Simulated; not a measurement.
## One elementary step

Start structure (CH$_{5}$AlF$_{2}$S, closed shell), relaxed at PBE0-D4/def2-TZVP:

Al1  (0.418, -0.915, -0.823)
S2  (2.498, -0.330, -0.678)
F3  (-0.558, -0.216, -1.944)
F4  (-0.054, -2.307, -0.090)
H5  (0.138, 0.758, 0.776)
C6  (-0.928, 0.615, 1.004)
H7  (2.318, 0.672, -1.557)
H8  (-1.267, -0.417, 0.872)
H9  (-1.043, 0.860, 2.059)
H10  (-1.521, 1.280, 0.381)
(Å)

The step: AlHSF₂ ([F][Al]([F])[SH]) + CH₄ → CH₃AlF₂ ([CH3][Al]([F])[F]) + H₂S (still joined by a long Al–S bond); bonds formed: Al1–C6, S2–H5; bonds broken: H5–C6; bonds weakened to dative contacts: Al1–S2. Computed with an electronic-structure code (basis: def2-TZVPP and def2-QZVPP); correlated methods freeze the cores. Extrapolation: Hartree–Fock as exp(−7.88 √X), correlation as X^−2.97. Energies below are by CCSD(T) at an estimated basis limit (MP2 extrapolated from triple and quadruple zeta, plus CCSD(T) − MP2 in triple zeta).

Problem. What are the electronic barrier and the energy of the step, from the start structure to the end structure? (Judge from chemistry; the value comes from the calculation.)

Solution. The calculation gives: Barrier 157.2 kJ/mol; step energy 62.4 kJ/mol (uphill); reverse barrier, their difference, 94.8 kJ/mol. Barrier and step energy count from the start structure, the reverse barrier from the end structure.

The saddle point: One imaginary mode of 1064i cm⁻¹.
```csv
pair,start (Å),saddle (Å),end (Å)
Al1–C6,2.74,2.05,1.94
S2–H5,2.98,1.60,1.34
Al1–S2,2.17,2.35,2.55
H5–C6,1.10,1.56,3.27
```

Zero-point energy (harmonic, PBE0-D4): ZPE is 160.2 kJ/mol at the start and 148.5 kJ/mol at the saddle, so the barrier goes from 157.2 to 145.4 kJ/mol.

The T1 diagnostic stays at or below 0.012. The end structure is not quite a true minimum (one mode of 76i cm⁻¹).

Labels in which every atom is bracketed show which atoms are joined, not bond orders.

For scale, one of the runs: CCSD(T)/def2-TZVPP, 247 basis functions, launched by `dft run in.yaml --threads 4 --pin off --events-out ev --progress --plain --max-ram 9574MiB`. The run took 2.3 min on 4 CPU threads of an Arm Neoverse V1 (shared host), with 5 GiB of host memory at its peak.
